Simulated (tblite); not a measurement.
Species: C₁₀H₁₁N.
Atom-mapped SMILES: `[CH:1]#[C:2]/[C:3]([CH3:4])=[CH:5]/[CH2:6][n:7]1[cH:8][cH:9][cH:10][cH:11]1` (hydrogens: H12 on C1; H13, H14, H15 on C4; H16 on C5; H17, H18 on C6; H19 on C8; H20 on C9; H21 on C10; H22 on C11)

Computed with GFN2-xTB (tblite), gas phase: L-BFGS steps from a force-field or distance-geometry start until the largest atomic force falls under 0.01 eV/Å.

Step 16: E = -812.1601 eV
```
atom  x, y, z in Å  |  force x, y, z in eV/Å
C1      3.7971   -1.7986    0.4181   -0.115   0.139  -0.052
C2      2.9400   -0.9881    0.1809    0.138  -0.096   0.046
C3      1.9548    0.0054   -0.0462    0.076   0.037  -0.014
C4      2.2116    1.3504    0.5783    0.035  -0.020   0.035
C5      0.8805   -0.2604   -0.7923   -0.008  -0.057   0.092
C6     -0.2442    0.6985   -1.0439   -0.023   0.061  -0.038
N7     -1.4625    0.2231   -0.4438    0.007  -0.062   0.028
C8     -2.3998   -0.5418   -1.0579   -0.067   0.005   0.033
C9     -3.3604   -0.8705   -0.1414   -0.004  -0.023   0.120
C10    -2.9761   -0.2922    1.0849    0.042  -0.011   0.026
C11    -1.7966    0.3663    0.8643   -0.062  -0.005  -0.014
H12     4.5472   -2.5104    0.6081   -0.082   0.046  -0.019
H13     2.3933    2.1013   -0.1898   -0.054   0.009  -0.002
H14     3.0825    1.3182    1.2232    0.094  -0.067   0.062
H15     1.3550    1.6511    1.1780    0.015   0.076  -0.001
H16     0.7452   -1.2508   -1.1980   -0.019  -0.074  -0.053
H17    -0.0184    1.6872   -0.6446    0.037   0.069   0.035
H18    -0.4228    0.7974   -2.1153    0.043  -0.012  -0.198
H19    -2.3209   -0.7779   -2.1006   -0.016  -0.023  -0.025
H20    -4.2379   -1.4639   -0.3063   -0.001   0.011  -0.065
H21    -3.5030   -0.3641    2.0173    0.013   0.027  -0.039
H22    -1.1751    0.9391    1.5254   -0.050  -0.031   0.042
```

Step 17: E = -812.1645 eV
```
atom  x, y, z in Å  |  force x, y, z in eV/Å
C1      3.7952   -1.7959    0.4166   -0.088   0.120  -0.048
C2      2.9430   -0.9817    0.1760    0.113  -0.104   0.050
C3      1.9584    0.0131   -0.0475    0.052   0.000  -0.003
C4      2.2236    1.3520    0.5857    0.008  -0.035   0.006
C5      0.8806   -0.2562   -0.7878    0.028  -0.030   0.069
C6     -0.2461    0.6978   -1.0485   -0.066   0.046  -0.023
N7     -1.4637    0.2200   -0.4463   -0.028  -0.040   0.022
C8     -2.4045   -0.5431   -1.0589   -0.064  -0.013   0.019
C9     -3.3632   -0.8728   -0.1402   -0.019  -0.031   0.097
C10    -2.9762   -0.2935    1.0852   -0.047  -0.045   0.045
C11    -1.7987    0.3660    0.8616   -0.024   0.016   0.035
H12     4.5431   -2.5093    0.6090   -0.077   0.044  -0.022
H13     2.4004    2.1057   -0.1806   -0.012   0.022   0.012
H14     3.0986    1.3041    1.2266    0.040  -0.017   0.024
H15     1.3693    1.6545    1.1877    0.023   0.064   0.018
H16     0.7489   -1.2476   -1.1936   -0.016  -0.060  -0.043
H17    -0.0290    1.6935   -0.6604    0.058   0.047   0.047
H18    -0.4248    0.7834   -2.1213    0.049  -0.009  -0.188
H19    -2.3338   -0.7797   -2.1034    0.008  -0.008   0.017
H20    -4.2425   -1.4666   -0.3059    0.050   0.045  -0.048
H21    -3.5065   -0.3665    2.0177    0.060   0.042  -0.082
H22    -1.1823    0.9422    1.5266   -0.047  -0.055  -0.006
```

**Question.** Estimate the geometry and energy of step 18. (The exact step hangs on the optimiser's Hessian estimate; all steps are aligned on step 17, rigid shifts and turns removed.)

**Answer.** E = -812.1672 eV, largest force 0.124 eV/Å
```
atom  x, y, z in Å  |  force x, y, z in eV/Å
C1      3.7939   -1.7932    0.4151   -0.019   0.054  -0.028
C2      2.9453   -0.9775    0.1732    0.028  -0.043   0.030
C3      1.9614    0.0179   -0.0483    0.008  -0.017   0.008
C4      2.2315    1.3528    0.5907   -0.008  -0.026  -0.012
C5      0.8807   -0.2543   -0.7837    0.017  -0.002   0.017
C6     -0.2479    0.6982   -1.0522   -0.060   0.010  -0.023
N7     -1.4647    0.2172   -0.4477   -0.043   0.002   0.025
C8     -2.4085   -0.5441   -1.0591   -0.046  -0.019   0.024
C9     -3.3653   -0.8750   -0.1381    0.005  -0.009   0.067
C10    -2.9770   -0.2953    1.0866    0.011  -0.019  -0.041
C11    -1.7998    0.3664    0.8605   -0.094  -0.050   0.014
H12     4.5388   -2.5078    0.6090   -0.045   0.018  -0.018
H13     2.4042    2.1086   -0.1747    0.023   0.023   0.027
H14     3.1094    1.2942    1.2291   -0.005   0.021  -0.007
H15     1.3786    1.6581    1.1940    0.037   0.041   0.027
H16     0.7509   -1.2467   -1.1916   -0.008  -0.020  -0.018
H17    -0.0347    1.6982   -0.6695    0.053   0.003   0.034
H18    -0.4244    0.7746   -2.1283    0.054  -0.007  -0.111
H19    -2.3423   -0.7812   -2.1046    0.018   0.000   0.044
H20    -4.2446   -1.4674   -0.3067    0.041   0.038  -0.033
H21    -3.5078   -0.3671    2.0168    0.040   0.040  -0.023
H22    -1.1883    0.9430    1.5278   -0.007  -0.036  -0.005
```

The energy changes by -0.0027 eV. The first-order estimate −F·Δx gives -0.0042 eV and the mean of the old and new forces, exact on a quadratic surface, -0.0027 eV. The step makes an angle of 73° with the force vector and moves no atom by more than 0.015 Å.

The cost below is that of the whole relaxation. Time: 1.2 s wall. Hardware: an Arm Neoverse V2 with one thread, shared host.
